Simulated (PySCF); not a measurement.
Ligand exchange on a metal centre used in film growth or etching (W Cl-CH3). All species are isolated molecules in the gas phase. One relaxed conformer stands for each flexible species; it need not be the lowest.

All values below come from PySCF 2.14.0 with PBE-D3(BJ)/def2-TZVP // PBE-D3(BJ)/def2-SVP. 

```csv
species,HOMO (eV),mean distance from the central atom to its bonded neighbours (Å),charge on the central atom (Mulliken) (e),HOMO–LUMO gap (eV)
0 of 6 Cl replaced by CH3,-7.85,2.320,0.88,?
3 of 6 Cl replaced by CH3 ([W(Cl)3(CH3)3]),?,2.252,0.83,?
5 of 6 Cl replaced by CH3 ([W(Cl)(CH3)5]),-6.32,?,0.82,2.66
6 of 6 Cl replaced by CH3 ([W(CH3)6]),-5.86,2.169,0.84,2.97
```

Q: Some entries are withheld; supply them.

A: 
- 0 of 6 Cl replaced by CH3, HOMO–LUMO gap (eV): 2.11
- 3 of 6 Cl replaced by CH3 ([W(Cl)3(CH3)3]), HOMO (eV): -7.11
- 3 of 6 Cl replaced by CH3 ([W(Cl)3(CH3)3]), HOMO–LUMO gap (eV): 2.60
- 5 of 6 Cl replaced by CH3 ([W(Cl)(CH3)5]), mean distance from the central atom to its bonded neighbours (Å): 2.197
